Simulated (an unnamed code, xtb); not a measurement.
One start relaxed at several levels (xtb for GFN2-xTB, else the unnamed code in def2-TZVP with def2 ECPs; the unnamed code runs unrestricted): [HfCl3(OH)]+, start shape: square pyramidal with the centre at the apex.

```xyz
6

Hf     0.3249     0.3804     0.7708
Cl     1.9640    -0.5917    -0.4164
Cl     0.1394    -1.7342     1.4894
Cl    -1.9002     0.1095     0.6496
O     -0.0019     1.0945    -0.8838
H     -0.5261     0.7416    -1.6096
```
Charge +1, spin multiplicity 2.

Bonds are judged by distance (1.2 times the sum of covalent radii, 1.32 for bridging hydrogen, 1.5 where pieces are held stiffly; atoms across a flat four-ring of two O, N, S or halogen bridges, and doubly bridged s-block atoms, are not joined).

The multiplicity alone is fixed; the levels may sit in different spatial states.

| level | first stationary point | lowering from it (kcal/mol) | final structure | point group | Cl–Hf bonds (Å) | Hf–O bonds (Å) | O–H bonds (Å) | lowest mode (cm⁻¹) | rough cost (core-s, shared machine) |
|---|---|---|---|---|---|---|---|---|---|
| GFN2-xTB | minimum | 0.0 | same bonds, four-coordinate with largest angles of 164° and 148°, trans Cl/Cl | C1 | 2.300 to 2.430 | 1.830 | 0.965 | 26 | - |
| PBE | minimum | 0.0 | same bonds, four-coordinate with largest angles of 116° and 116° | Cs | 2.306 to 2.421 | 1.870 | 0.971 | 55 | 700 |
| PBE0 | minimum | 0.0 | (withheld) | Cs | (withheld) | (withheld) | (withheld) | 55 | 1000 |

Task: Estimate the withheld PBE0 entries.

Result: 
- PBE0, final structure: same bonds, four-coordinate with largest angles of 117° and 117°, with a short Cl···Cl contact of 2.74 Å
- PBE0, Cl–Hf bonds (Å): 2.286 to 2.421
- PBE0, Hf–O bonds (Å): 1.854
- PBE0, O–H bonds (Å): 0.961

Spin–orbit coupling is left out, which matters for heavy atoms. The multiplicity was held at 2; other spin states were not compared, and one may lie lower.
GFN2-xTB: This xTB method has no spin polarisation; the multiplicity only sets the occupations.
PBE: At the end point <S²> = 0.75.
PBE0: At the end point <S²> = 0.76.
